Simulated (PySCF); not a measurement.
# Spinor energies of Cf⁷⁷⁺ (californium, charge +77)

Start: [Ar] 3d3; 3d3/2 filled at m_j = -1/2, +1/2, +3/2. Calculated with PySCF 2.14 in an even-tempered Gaussian basis (15 s from 31 bohr⁻², ratio 2.8; 13 p from 40 bohr⁻², ratio 2.8; 8 d from 40 bohr⁻², ratio 2.8; 3 f from 130 bohr⁻², ratio 3): generalised Hartree-Fock with the X2C-1e Hamiltonian and a Gaussian nucleus; one run each with spin-orbit coupling (SO) switched off, then screened by Boettger's factors.

| spinor shell | electrons | ε, spin-free (eV) | ε, screened SO (eV) | weight of nominal j (screened SO) | rms radius, screened SO (bohr) |
| --- | --- | --- | --- | --- | --- |
| 1s1/2 | 2 | -142402.8 | -142274.3 | 1.000 | 0.0138 |
| 2s1/2 | 2 | -32583.4 | -32536.8 | 1.000 | 0.0557 |
| 2p1/2 | 2 | -27715.3 | -31698.5 | 1.000 | 0.0464 |
| 2p3/2 | 4 | -27715.3 | -26352.1 | 1.000 | 0.0564 |
| 3s1/2 | 2 | -12512.2 | -12497.3 | 1.000 | 0.139 |
| 3p1/2 | 2 | -11116.1 | -12171.8 | 1.000 | 0.130 |
| 3p3/2 | 4 | -11116.1 | -10740.7 | 1.000 | 0.149 |
| 3d3/2 | 3 | -10200.8 | -10348.9 | 1.000 | 0.126 |

```json
{"quantity": "E (hartree)", "spin-free": "-25845.10239", "screened SO": "-25989.48012"}
{"quantity": "M_J", "spin-free": "3/2", "screened SO": "3/2"}
{"quantity": "⟨J²⟩", "spin-free": "6.750", "screened SO": "3.752"}
{"quantity": "⟨L²⟩", "spin-free": "12.000", "screened SO": "7.548"}
{"quantity": "⟨S²⟩", "spin-free": "3.750", "screened SO": "2.191"}
```

Each row is a mean over spinors that exchange with the open shell spreads, by up to 37.893 eV (3p1/2).

Breit and QED terms are absent; they matter most for the inner s and p1/2 levels.

Densities and radii are taken from the X2C orbitals without a picture-change correction, which distorts them close to the nucleus.

Without spin-orbit coupling the j labels of p, d and f shells carry no meaning; the spin-free column gives the mean over the occupied spinors of each nl shell, and its ⟨J²⟩ belongs to a mixture of degenerate components.

Time and hardware: of two timed runs behind this, the shorter took 6.6 s of wall time and the longer 14 s, on one thread of Arm Neoverse V1. The hosts were shared, so the times are rough. Work shared with other runs, such as the integrals, isn't counted.
